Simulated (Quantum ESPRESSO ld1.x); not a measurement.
The numbers below are computed, except where a source is named.
Q: The aim is neutral curium in [Rn] 5f7 6d1 7s2. What will ld1.x (Quantum ESPRESSO 7.5) do with this input?

```
 &input
    zed=96.0,
    iswitch=1,
    rel=2,
    dft='PBE',
    config='[Rn] 5f7 6d1 7s2 2d1',
    verbosity='high',
    lsmall=.true.,
    prefix='ld1',
    max_out_wfc=37,
    file_charge='ld1.rho',
 /
```

A: Refused. The program stops in el_config with "main/angular quantum number mismatch": l must be smaller than n.

Output (excerpt):

```
     Program LD1 v.7.5 starts

 %%%%%%%%%%%%%%%%%%%%%%%%%%%%%%%%%%%%%%%%%%%%%%%%%%%%%%%%%%%%%%%%%%%%%%%%%%%%%%
     Error in routine el_config (19):
     main/angular quantum number mismatch
 %%%%%%%%%%%%%%%%%%%%%%%%%%%%%%%%%%%%%%%%%%%%%%%%%%%%%%%%%%%%%%%%%%%%%%%%%%%%%%

     stopping ...
```

Run on one thread of a shared host, so times are rough (Intel(R) Xeon(R) Processor @ 2.60GHz): 0.51 s of CPU time, 0.53 s wall.
